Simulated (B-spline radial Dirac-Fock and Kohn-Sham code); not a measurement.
## K-line shifts caused by a second vacancy in Fm³⁺

System: fermium as Fm³⁺, [Rn] 5f11.

Input file task.json (cfg lists n, l and occupation; rrms is the nuclear radius in fm):

```json
{"items": [{
  "Z": 100,
  "q": 3,
  "cfg": [[1, 0, 2], [2, 0, 2], [2, 1, 6], [3, 0, 2], [3, 1, 6], [3, 2, 10], [4, 0, 2], [4, 1, 6], [4, 2, 10], [4, 3, 14], [5, 0, 2], [5, 1, 6], [5, 2, 10], [5, 3, 11], [6, 0, 2], [6, 1, 6]],
  "A": 257,
  "rrms": 5.8852,
  "do": ["binding", "quiet", "double"]
}]}
```

Command: `python xray_run.py task.json out`

Level of theory: relaxed Dirac-Fock hole states (ΔSCF) with Breit and QED corrections and a finite nucleus; a radial B-spline solver. Each two-hole energy is an average over J within one jj subconfiguration, not an observable level; in light atoms, where LS coupling holds, the j-resolved values are not observed lines, and for a K spectator the Kα1 hypersatellite is nearly forbidden. No correlation.

Lines without a spectator: Kα2 (K-L2) 115278.0 eV, Kα1 (K-L3) 121052.6 eV, Kβ3 (K-M2) 135133.6 eV, Kβ1 (K-M3) 136503.6 eV. Shifts in eV with one spectator hole (a dash: not computed, or left out as unreliable):

| spectator hole | Kα2 | Kα1 | Kβ3 | Kβ1 |
| --- | --- | --- | --- | --- |
| K (1s) | +1639.3 | +1892.5 | +2164.4 | +2225.9 |
| L2 (2p1/2) | +244.4 | +370.0 | – | +607.5 |
| L3 (2p3/2) | +116.8 | +153.1 | +337.8 | – |
| M2 (3p1/2) | – | +66.0 | +105.5 | +127.5 |
| M3 (3p3/2) | +20.91 | – | +66.0 | +71.3 |
| M4 (3d3/2) | +5.41 | +4.15 | – | – |
| M5 (3d5/2) | -1.13 | +5.52 | – | – |
